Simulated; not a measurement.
`C[O][Sn]([NH2])([F])[F]`, charge 0, multiplicity 1.

(1) Give a relaxed structure at PBE0-D4/def2-TZVP. (Estimate.)

## Answers

(1) The calculation gave: 
```xyz
11

C     1.568    1.138    0.865
O     0.473    0.247    1.004
Sn   -0.419   -0.476   -0.542
N    -2.073   -1.459   -0.060
F     0.721   -1.676   -1.480
F    -0.625    0.983   -1.760
H     2.453    0.631    0.466
H     1.806    1.513    1.863
H     1.330    1.990    0.221
H    -2.825   -0.854    0.244
H    -2.410   -2.037   -0.821
```
This is one stationary point; other conformers may exist.

Wall time of a run on this molecule: PBE0-D4/def2-TZVP vibrational analysis, 98 s. It ran on one NVIDIA H100 GPU, with 2 threads (processor not recorded). Shared GPU; development build.
